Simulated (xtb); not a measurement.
xtb input (GFN2-xTB):

```bash
xtb mol.xyz --gfn 2 --sp --chrg 1 --uhf 0
```
mol.xyz:
```
5

B     -0.85573650    -0.00493450    -0.02237294
N      0.51584742    -0.10079013     0.00863416
H     -1.47797506     1.01043132     0.00900960
H      1.13550828     0.69831676     0.06203764
H      1.01021735    -0.97854462    -0.01962167
```

End of the output:

```
         :::::::::::::::::::::::::::::::::::::::::::::::::::::
         ::                     SUMMARY                     ::
         :::::::::::::::::::::::::::::::::::::::::::::::::::::
         :: total energy              -5.179389495244 Eh    ::
         :: gradient norm              0.122666442872 Eh/a0 ::
         :: HOMO-LUMO gap              3.831279754464 eV    ::
         ::.................................................::
         :: SCC energy                -5.251704358821 Eh    ::
         :: -> isotropic ES            0.144494846981 Eh    ::
         :: -> anisotropic ES         -0.011445253152 Eh    ::
         :: -> anisotropic XC          0.003120683833 Eh    ::
         :: -> dispersion             -0.000706541357 Eh    ::
         :: repulsion energy           0.072314863577 Eh    ::
         :: add. restraining           0.000000000000 Eh    ::
         :: total charge               1.000000000000 e     ::
         :::::::::::::::::::::::::::::::::::::::::::::::::::::

           -------------------------------------------------
          |                Property Printout                |
           -------------------------------------------------

    * Orbital Energies and Occupations

         #    Occupation            Energy/Eh            Energy/eV
      -------------------------------------------------------------
         1        2.0000           -0.8952259             -24.3603
         2        2.0000           -0.8156495             -22.1950
         3        2.0000           -0.8087039             -22.0060
         4        2.0000           -0.7432561             -20.2250
         5        2.0000           -0.7412282             -20.1698 (HOMO)
         6                         -0.6004313             -16.3386 (LUMO)
         7                         -0.5281592             -14.3719
         8                         -0.2153754              -5.8607
         9                         -0.0701708              -1.9094
        10                          0.0894910               2.4352
        11                          0.1699716               4.6252
      -------------------------------------------------------------
                  HL-Gap            0.1407969 Eh            3.8313 eV
             Fermi-level           -0.6708297 Eh          -18.2542 eV

     #   Z          covCN         q      C6AA      α(0)
     1   5 B        1.771     0.415    32.356    11.985
     2   7 N        2.561    -0.183    24.995     7.425
     3   1 H        0.931     0.142     1.447     1.881
     4   1 H        0.860     0.323     0.650     1.263
Note: The following floating-point exceptions are signalling: IEEE_DENORMAL
normal termination of xtb
     5   1 H        0.860     0.304     0.703     1.313

 Mol. C6AA /au·bohr⁶  :        179.920703
 Mol. C8AA /au·bohr⁸  :       4711.532318
 Mol. α(0) /au        :         23.867064

Wiberg/Mayer (AO) data.
largest (>0.10) Wiberg bond orders for each atom

 ---------------------------------------------------------------------------
     #   Z sym  total        # sym  WBO       # sym  WBO       # sym  WBO
 ---------------------------------------------------------------------------
     1   5 B    2.949 --     2 N    1.888     3 H    0.971
     2   7 N    3.595 --     1 B    1.888     5 H    0.865     4 H    0.838
     3   1 H    0.980 --     1 B    0.971
     4   1 H    0.896 --     2 N    0.838
     5   1 H    0.908 --     2 N    0.865
 ---------------------------------------------------------------------------

Topologies differ in total number of bonds
Writing topology from bond orders to xtbtopo.mol

molecular dipole:
                 x           y           z       tot (Debye)
 q only:        0.025       0.166       0.008
   full:       -0.077      -0.394      -0.020       1.021
molecular quadrupole (traceless):
                xx          xy          yy          xz          yz          zz
 q only:        3.552      -1.312      -0.197       0.118       0.114      -3.355
  q+dip:        4.771      -0.563       0.432       0.232       0.250      -5.204
   full:        3.612       0.566       0.552       0.228       0.236      -4.164

           -------------------------------------------------
          | TOTAL ENERGY               -5.179389495244 Eh   |
          | GRADIENT NORM               0.122666442872 Eh/α |
          | HOMO-LUMO GAP               3.831279754464 eV   |
           -------------------------------------------------

------------------------------------------------------------------------
------------------------------------------------------------------------
 total:
 SCF:
```
